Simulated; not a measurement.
Reactions of BrH₃OSSi (`O[SiH](S)Br`).

Gas-phase electronic energies from the program, PBE0-D4/def2-TZVP geometries. CCSD(T)/CBS adds triple-zeta CCSD(T) − MP2 to the extrapolated MP2 energy (def2 sets, frozen cores). This one scheme is used for every species. DFT in def2-TZVPP. For Br outer-core shells are correlated without core-valence functions, which leaves a few kJ/mol of doubt a bond. Scalar relativity is left out up to krypton. One conformer a species, not always the lowest.

| reaction | CCSD(T)/CBS(def2) (kcal/mol) |
| --- | --- |
| `O[SiH](S)Br` + `[SiH3]P` → `O[SiH](S)P[SiH3]` + HBr | 15.9 |
| `O[SiH](S)Br` → H₂O + `S[Si]Br` | 55.2 |
| `O[SiH](S)Br` + silanol → `O[SiH](Br)O[SiH3]` + H₂S | -17.1 |
| `O[SiH](S)Br` + `C[Si](O)([SiH3])S` → `[SiH3][SiH](S)Br` + `C[Si](O)(O)S` | ? |
| `O[SiH](S)Br` + NH₃ → `N[SiH](O)Br` + H₂S | -1.3 |
| `O[SiH](S)Br` + `C=NCO[SiH3]` → `O[SiH](Br)O[SiH3]` + `C=NCS` | -21.3 |
| `O[SiH](S)Br` + `FCC1CO1` → `O[SiH](S)CF` + `BrC1CO1` | 35.3 |
| `O[SiH](S)Br` + `C=N` → `C=N[SiH](O)S` + HBr | ? |
| `O[SiH](S)Br` + `C=NCO` → `C=N[SiH](O)Br` + `OCS` | 7.2 |
| `O[SiH](S)Br` + PH₃ → `O[SiH](P)S` + HBr | ? |

Fill in the missing values. (An estimate is asked.)

The program gave: `O[SiH](S)Br` + `C[Si](O)([SiH3])S` → `[SiH3][SiH](S)Br` + `C[Si](O)(O)S`: -3.9 kcal/mol; `O[SiH](S)Br` + `C=N` → `C=N[SiH](O)S` + HBr: +12.1 kcal/mol; `O[SiH](S)Br` + PH₃ → `O[SiH](P)S` + HBr: +19.0 kcal/mol.

Largest T1 diagnostic: 0.013, for `O[SiH](S)P[SiH3]`.

Wall times of runs on species here (2 to 13 atoms): PBE0-D4/def2-TZVPP single point (26 runs), 0.2 to 9.5 s each; PBE0-D4/def2-TZVP relaxation (26 runs), 0.6 s to 4.5 min each; CCSD(T)/def2-TZVPP single point (26 runs), 0.3 s to 4.8 min each; PBE0-D4/def2-TZVP vibrational analysis (23 runs), 0.8 s to 4.1 min each. They ran on 2 to 4 threads of various AMD EPYC, Arm Neoverse and Intel Xeon processors (where recorded). Some hosts were shared, and the program was a development build.
